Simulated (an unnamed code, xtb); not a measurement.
One start, two levels: H8O2Si3 (intended: SMILES O[Si](O)([SiH3])[SiH3]), H11 moved onto O1.

```xyz
13

O      1.7367     0.3522     0.6406
Si     0.3726    -0.2411    -0.2154
O      0.8959    -1.0890    -1.6135
Si    -0.9244     1.4727    -0.8197
Si    -0.7990    -1.6124     1.1019
H      2.2753    -0.4535     0.8441
H      0.0613    -1.3980    -2.0480
H     -0.1598     2.3833    -1.6844
H     -1.3719     2.1906     0.3829
H     -2.0930     0.9612    -1.5506
H      1.2045     1.0502     1.1602
H     -1.2490    -0.8754     2.2918
H      0.0507    -2.7407     1.5101
```
Charge 0, spin multiplicity 1.

With GFN2-xTB in xtb the first stationary point (very flat minimum (lowest mode 16 cm⁻¹; its symmetry is not resolved)) lies 61.6 kcal/mol below the start; it ends as a complex of H6OSi3 + H2O (closest contact O3···H6 1.9 Å), SMILES O.O[Si](=[SiH2])[SiH3]; point group C1.

Question: What does B3LYP (VWN5)/def2-TZVP, restricted (unnamed code) give from the same start?

Answer: A different structure: the first stationary point (minimum) lies 46.8 kcal/mol below the start; it keeps the bonding that the shown geometry already has, which is not the intended one; point group C1.
Bond lengths (Å): O1–Si2 2.028, O1–H6 0.972, O1–H11 0.979, Si2–O3 1.669, Si2–Si4 2.371, Si2–Si5 2.325, O3–H7 0.963, Si4–H8 1.486, Si4–H9 1.483, Si4–H10 1.484, Si5–H12 1.527, Si5–H13 1.548; angles (°): Si2–O1–H6 112.4, Si2–O1–H11 100.0, H6–O1–H11 108.6, O1–Si2–O3 94.7, O1–Si2–Si4 97.3, O1–Si2–Si5 101.0, O3–Si2–Si4 103.0, O3–Si2–Si5 120.0, Si4–Si2–Si5 131.1, Si2–O3–H7 115.7, Si2–Si4–H8 110.6, Si2–Si4–H9 110.3, Si2–Si4–H10 109.4, H8–Si4–H9 108.8 (the first ones only). GFN2-xTB: Distances between the pieces and their soft modes are only loosely converged.
B3LYP (VWN5): Another start of this set ends 59.4 kcal/mol lower at this level (the intended structure, SMILES O[Si](O)([SiH3])[SiH3]; Cs). Bonds are judged by distance (1.2 times the sum of covalent radii, 1.32 for bridging hydrogen, 1.5 where pieces are held stiffly; atoms across a flat four-ring of two O, N, S or halogen bridges, and doubly bridged s-block atoms, are not joined).
